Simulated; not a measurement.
Question: Coulomb parameter of the 4d shell of the palladium ion Pd3+ in the model configuration [Kr] 4d5.5 5s1.5, as a second difference U = [E(n + 0.5) + E(n - 0.5) - 2 E(n)] / (0.5)^2 with all orbitals relaxed. "Bare": the charge of the atom changes with n. "Screened": the 5s shell takes up the change at fixed total charge, which measures U(4d,4d) + U(5s,5s) - 2 U(4d,5s). Calculated with a radial shooting solver on a logarithmic mesh with Libxc functionals: scalar-relativistic Kohn-Sham, PBE, spin-unpolarised, spherical densities, finite nucleus; Fermi nuclear charge, rms radius 4.5318 fm. Estimate both.

Answer: U(bare) = 15.506 eV, U(screened by 5s) = 2.440 eV, against the Slater integral F0(4d,4d) = 19.628 eV with frozen orbitals.

Time and hardware: 5 timed runs behind this took 0.14 s of wall time each, on one thread (processor not recorded).
